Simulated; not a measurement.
Species: the radium ion Ra2+. Configuration: [Rn].

All-electron calculation, Dirac Kohn-Sham, LDA (Slater exchange, Perdew-Wang correlation), spin-unpolarised, spherical densities, finite nucleus; Fermi nuclear charge, rms radius 5.7211 fm. Program: a radial shooting solver on a logarithmic mesh with Libxc functionals.

Energy parts (eV):
| part | energy |
|---|---|
| total | -680972.96 |
| kinetic | 814551.42 |
| electron-nucleus | -1739930.03 |
| Hartree | 256059.53 |
| exchange-correlation | -11653.88 |

Orbitals (lengths in bohr, moments of r in powers of bohr; r(max) is where P^2 peaks):
orbital	occ.	eigenvalue (eV)	r(max)	<r^2>	<r>	small-component weight
1s1/2	2	-103834.6	0.008792	0.0002968	0.01458	1.15e-01
2s1/2	2	-19076.50	0.05194	0.004404	0.06050	2.68e-02
2p1/2	2	-18387.92	0.03744	0.003058	0.04923	2.70e-02
2p3/2	4	-15316.16	0.04587	0.004228	0.05891	2.32e-02
3s1/2	2	-4740.181	0.1463	0.02848	0.1573	9.13e-03
3p1/2	2	-4423.526	0.1357	0.02567	0.1481	9.10e-03
3p3/2	4	-3724.465	0.1526	0.03187	0.1656	7.99e-03
3d3/2	4	-3207.309	0.1177	0.02406	0.1432	7.88e-03
3d5/2	6	-3062.198	0.1222	0.02572	0.1484	7.60e-03
4s1/2	2	-1171.086	0.3267	0.1338	0.3440	3.25e-03
4p1/2	2	-1029.861	0.3229	0.1341	0.3431	3.16e-03
4p3/2	4	-851.6339	0.3564	0.1631	0.3789	2.73e-03
4d3/2	4	-622.2957	0.3451	0.1649	0.3780	2.52e-03
4d5/2	6	-589.1741	0.3549	0.1744	0.3891	2.41e-03
4f5/2	6	-288.6376	0.3055	0.1749	0.3851	2.07e-03
4f7/2	8	-280.4014	0.3099	0.1800	0.3907	2.03e-03
5s1/2	2	-253.6352	0.6895	0.5997	0.7321	9.89e-04
5p1/2	2	-200.8608	0.7134	0.6621	0.7674	8.99e-04
5p3/2	4	-161.4756	0.7866	0.8108	0.8494	7.56e-04
5d3/2	4	-84.6546	0.8680	1.093	0.9791	5.69e-04
5d5/2	6	-79.0711	0.8936	1.164	1.010	5.37e-04
6s1/2	2	-47.2502	1.517	3.118	1.670	2.20e-04
6p1/2	2	-33.1447	1.681	4.031	1.894	1.70e-04
6p3/2	4	-27.2869	1.887	5.103	2.131	1.34e-04
7s1/2	0	-12.6346	3.571	16.74	3.879	4.58e-05

The highest occupied level is 6p3/2 at -27.287 eV. Summed over all electrons, <r^2> = 57.73 bohr^2, which gives a Langevin (diamagnetic) susceptibility term of -45.7 x 10^-6 cm^3/mol.

The run behind this took 0.18 s of wall time on one thread (processor not recorded).
